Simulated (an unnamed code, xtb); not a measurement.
Final energies of H3O2Si2 (charge -1), multiplicity 1 in kcal/mol relative to the start "O1[SiH-]O[SiH2]1", each level at its own relaxed geometry (xtb for GFN2-xTB, else the unnamed code in def2-TZVPD; the unnamed code runs restricted). A star marks a level that ends at another structure (bonds, symmetry or shape) than PBE0-D3(BJ). A few starts can't show that the lowest structure is among them.

Each isomer stands in the conformation that its start led to.

The structure taken as zero, at PBE0-D3(BJ)/def2-TZVPD:

```xyz
7

Si     1.4532    -0.8530    -0.0289
O      0.1891    -0.4295     1.1958
Si    -0.7957     0.0956     0.0071
O      0.1745    -0.3728    -1.2169
H      2.1994     0.5285    -0.0009
H     -1.0642     1.5779     0.0436
H     -2.1563    -0.5467     0.0002
```
Charge -1, spin multiplicity 1.

```csv
start,ends at PBE0-D3(BJ) as,GFN2-xTB,PBE0-D3(BJ)
O=[SiH][SiH-]O,same bonds (C1),38.0*,48.4
O1[SiH-]O[SiH2]1,same bonds (Cs),0.0,0.0
O[Si@H]1O[SiH-]1,same bonds (C1),57.9*,30.4
O[Si-]1O[SiH2]1,same bonds (C1),49.9,27.5
[O-][Si@H]1O[SiH2]1,same bonds (C1),5.8,19.2
```

* O=[SiH][SiH-]O, GFN2-xTB: same bonds (C1); against PBE0-D3(BJ): Si–Si 2.23 against 2.34 Å; sorted bond angles differing by up to 15°; H–Si–Si–O torsions 18/85° against 32/63°.
* O[Si@H]1O[SiH-]1, GFN2-xTB: same bonds (C1); against PBE0-D3(BJ): Si–Si 2.21 against 2.25 Å; sorted bond angles differing by up to 9°; H–O–Si–Si torsions 110° against 9°.
